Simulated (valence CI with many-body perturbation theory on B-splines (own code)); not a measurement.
## A CI+MBPT run for Ac18+

Level of theory: valence CI with perturbative core correlation (CI+MBPT): three valence electrons over a frozen Dirac-Fock core [Xe] 4f14, radial functions for each j: 7 s, 7 p, 8 d, 6 f, 4 g, 1 h, with the one-electron correlation potential Σ1 (screened to all orders), the two-electron term Σ2, the three-electron term Σ3, Breit, model QED; selected single and double excitations, second order for the rest, scaled by the run's own slope (own B-spline code, finite nucleus).

Command, and the settings that its task file holds:

```sh
python run_cv.py task.json out
```

```
atom Ac  Z=89  mass_number=227  rms_radius_fm=5.6697
core [Xe] 4f14
valence 5d3
avg = 1
basis = M
beyond = 1
breit = 1
cap = 32000
capref = 2200
cscale = 1
de = 0.0
dress = 0
eps = 2e-08
extrap = 1
h = 0.27
hh = 1
l2 = 3
lcore = 6
maxit = 60
n2 = 5
natural = 1
nlev = 190
nno = [4, 4, 5, 4, 3, 1]
nroot = 40
nsp = [3, 3, 3, 2, 1, 0]
pt2 = 1
qed = 1
rpa = 1
s1 = 1
s2 = 1
s3 = 1
screen = 1
tol = 2e-05
whole = 1
```

It took 69 s on 1 thread of Intel(R) Xeon(R) Processor @ 2.30GHz, with other jobs on the host.

Log. The first blocks belong to the next ion, which gives the ionisation energy. Fields: 2J, parity (1 odd), roots, reference size, generating configurations, candidates as configurations/state functions, variational space P, stored matrix elements, Davidson steps; e2 is the range of second-order energies in hartree. The first line gives the box (bohr), its intervals, the orbitals and the steps of their self-consistent field. Window is the range of levels sought, series limit the energy at which the first omitted orbital would enter, core excitation an estimate of the first excitation out of the core, left out the lowest levels not solved, and shifts from estimates the range by which levels moved from their first estimate, all in cm⁻¹.

```
rmax 9.9 intervals 61 orbitals 59 references ['5d3', '5d2 6s', '5d2 5f', '5d2 6p'] scf 4 t 1.6
2J=4 par=0 roots 2 ref 45 generators 3 cand 637/637 P 521/521 nnz 0 it 0
2J=4 par=0 roots 2 ref 45 generators 8 cand 161/161 P 611/611 nnz 0 it 0
   second order: generators 10 cand 71/71 e2 -0.00000 -0.00000
2J=0 par=0 roots 2 ref 16 generators 3 cand 204/204 P 217/217 nnz 0 it 0
2J=0 par=0 roots 2 ref 16 generators 6 cand 3/3 P 219/219 nnz 0 it 0
   second order: generators 13 cand 1/1 e2 -0.00000 -0.00000
reference levels 1510, estimated 225, window 1123878 1/cm; series limit 2186962, core excitation 702424
2J=3 par=0 roots 10 ref 112 generators 16 cand 4821/11537 P 2351/5541 nnz 5.2e+06 it 4
2J=3 par=0 roots 10 ref 112 generators 36 cand 5154/12294 P 2839/6643 nnz 6.6e+06 it 4
   second order: generators 59 cand 7925/18865 e2 -0.00002 -0.00000
2J=5 par=0 roots 10 ref 131 generators 10 cand 3894/10738 P 2332/6387 nnz 7.2e+06 it 4
2J=5 par=0 roots 10 ref 131 generators 31 cand 6162/17271 P 2868/7796 nnz 9.3e+06 it 5
   second order: generators 56 cand 8538/24080 e2 -0.00002 -0.00000
2J=7 par=0 roots 7 ref 117 generators 9 cand 5569/15714 P 2243/6252 nnz 6.8e+06 it 5
2J=7 par=0 roots 7 ref 117 generators 25 cand 5419/15810 P 2688/7475 nnz 8.8e+06 it 5
   second order: generators 49 cand 7952/23337 e2 -0.00002 -0.00000
2J=9 par=0 roots 6 ref 93 generators 9 cand 3723/10128 P 2126/5504 nnz 5.4e+06 it 4
2J=9 par=0 roots 6 ref 93 generators 22 cand 3681/10321 P 2540/6602 nnz 7e+06 it 5
   second order: generators 44 cand 6384/18773 e2 -0.00003 -0.00001
2J=1 par=0 roots 6 ref 64 generators 10 cand 2858/4562 P 2242/3510 nnz 1.9e+06 it 4
2J=1 par=0 roots 6 ref 64 generators 28 cand 4157/6568 P 2728/4259 nnz 2.5e+06 it 5
   second order: generators 47 cand 6648/10524 e2 -0.00001 -0.00001
2J=11 par=0 roots 2 ref 57 generators 5 cand 2390/6307 P 1627/3958 nnz 2.8e+06 it 4
2J=11 par=0 roots 2 ref 57 generators 11 cand 4116/11571 P 1996/4862 nnz 3.9e+06 it 4
   second order: generators 28 cand 5456/15282 e2 -0.00002 -0.00001
2J=7 par=1 roots 21 ref 164 generators 14 cand 4353/11772 P 2028/6400 nnz 6.5e+06 it 6
2J=7 par=1 roots 21 ref 164 generators 39 cand 7305/21753 P 3831/11745 nnz 1.8e+07 it 8
   second order: generators 69 cand 8513/25288 e2 -0.00002 -0.00000
2J=9 par=1 roots 16 ref 128 generators 12 cand 3698/9789 P 2223/6399 nnz 6.5e+06 it 5
...
2J=3 par=1 roots 20 ref 149 generators 42 cand 6406/15258 P 3956/9726 nnz 1.2e+07 it 10
   second order: generators 78 cand 7437/17383 e2 -0.00001 -0.00000
2J=13 par=1 roots 5 ref 52 generators 4 cand 1000/2478 P 1597/3909 nnz 2.8e+06 it 5
2J=13 par=1 roots 5 ref 52 generators 13 cand 2745/7163 P 1811/4484 nnz 3.7e+06 it 5
   second order: generators 29 cand 5139/13499 e2 -0.00001 -0.00000
2J=15 par=1 roots 2 ref 29 generators 2 cand 446/1045 P 883/1829 nnz 0 it 3
2J=15 par=1 roots 2 ref 29 generators 5 cand 1360/3334 P 1004/2119 nnz 0 it 3
   second order: generators 16 cand 3441/8312 e2 -0.00000 -0.00000
left out: unestimated 1624548, estimated 1199493, shifts from estimates -33 to 23
operators 6.9
```

The Davidson iterations converged.

No measured levels were compared; by estimate terms of the open shell hold to 2 to 4 % of their energy, and close levels can change places. Excitations out of the core, of the other parity, are not computed and may begin above about 69.7 eV (a cautious bound); beyond it only levels of the ground parity were kept, without lifetimes.

| Quantity | Value |
| --- | --- |
| Valence energy | -49.07217 hartree |
| Ionisation energy | 417.26 eV (NIST: 416 ± 3 eV (theoretical)) |
| Reference configurations for the orbitals | 5d3, 5d2 6s, 5d2 5f, 5d2 6p |
| Radial orbitals | 59 |
| Box radius | 9.918 bohr |
| Largest variational space | 11745 |
| Lowest levels | (5d3/2^3) J=3/2 0.0, (5d3/2^2 5d5/2) J=5/2 [a] 50984, (5d3/2^2 5d5/2) J=3/2 61330, (5d3/2^2 5d5/2) J=7/2 66551, (5d3/2^2 5d5/2) J=9/2 68687, (5d3/2^2 5d5/2) J=1/2 69195, (5d3/2^2 5d5/2) J=5/2 [b] 100730, (5d3/2 5d5/2^2) J=7/2 [a] 117730, (5d3/2 5d5/2^2) J=9/2 124240, (5d3/2 5d5/2^2) J=3/2 [a] 131470, (5d3/2 5d5/2^2) J=1/2 135690, (5d3/2 5d5/2^2) J=11/2 140040, (5d3/2 5d5/2^2) J=5/2 [a] 140470, (5d3/2 5d5/2^2) J=5/2 [b] 150410 cm⁻¹ |

Levels are named by their leading jj configuration (3d3/2^4 stands for four electrons in 3d with j = 3/2), which in mixed levels can hold well under half, so a name can repeat and another be missing. Letters in brackets count levels of one name in rising energy.
